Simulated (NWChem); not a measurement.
# Al2F6; SMILES of its parts [F][Al]([F])[F].[F][Al]([F])[F]

```xyz
8

Al     0.0000     1.3885     0.0000
Al     0.0000    -1.3885     0.0000
F      0.0000     0.0000     1.1699
F      1.4556     2.1511     0.0000
F     -1.4556     2.1511     0.0000
F      0.0000     0.0000    -1.1699
F      1.4556    -2.1511     0.0000
F     -1.4556    -2.1511     0.0000
```
Atoms are numbered in this order, from 1.

All runs: NWChem. Pople sets run with spherical d functions. Structure relaxed at the PBE0/def2-SVP level. Total energies compare along this basis series because the functional is fixed.

| level | basis functions | energy (Ha) | highest occupied level (eV) | orbital gap (eV) |
|---|---|---|---|---|
| PBE0/STO-3G | 48 | -1069.0420 | -4.48 | 10.12 |
| PBE0/3-21G | 80 | -1077.7174 | (withheld) | (withheld) |
| PBE0/6-31G* | 120 | -1083.5923 | -11.53 | 10.40 |
| PBE0/6-31+G* | 152 | -1083.6376 | -12.08 | 10.46 |
| PBE0/6-311G** | 160 | -1083.8058 | -11.87 | 10.54 |
| PBE0/6-311++G** | 192 | -1083.8270 | -12.16 | 10.45 |

**Question.** Fill in the missing entries.

**Answer.** 
- PBE0/3-21G, highest occupied level (eV): -10.95
- PBE0/3-21G, orbital gap (eV): 9.75
